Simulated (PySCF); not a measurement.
Adding and removing an electron: LiAt

RHF-MP2; basis Li def2-SVPD, At def2-SVPD with ECP60; scalar-relativistic core potentials; PySCF 2.14. Neutral (RHF): singlet (closed shell), Re = 2.527 Å, ωe = 446 cm⁻¹, De = 3.36 eV.

LiAt⁻ (UHF): doublet (σ ↑), Re = 2.718 Å, ωe = 310 cm⁻¹. The energies at the minima are -268.99706 hartree for LiAt and -269.02440 for LiAt⁻.

Problem. Work out the adiabatic electron affinity, without and with harmonic zero-point energies (1 hartree = 27.2114 eV, 1 eV = 8065.5 cm⁻¹), and the change of the bond length.

Solution. At MP2: 0.02734 hartree = 0.744 eV between the minima; the zero-point term (446.0 − 310.0)/2 cm⁻¹ = +0.008 eV makes it 0.752 eV. Re changes by +19.1 pm against the neutral. The electron enters a σ orbital, and the longer bond of the ion fits an antibonding orbital, or a change in how ionic the bond is.

Correlated steps freeze 4 core orbitals. Correlated levels converge slowly with the basis: in double zeta they bind strong bonds too weakly, by up to about 1 eV, and carry superposition errors of some tenths. Spin–orbit coupling is left out, which matters for elements this heavy, above all for dissociation energies. Where the molecule has an RHF reference, its open-shell atoms are computed with UHF. States were picked by a PBE0 search and need not be the measured ground states.

Neutral and ion stand on different kinds of reference determinant, which adds to the error of the difference.
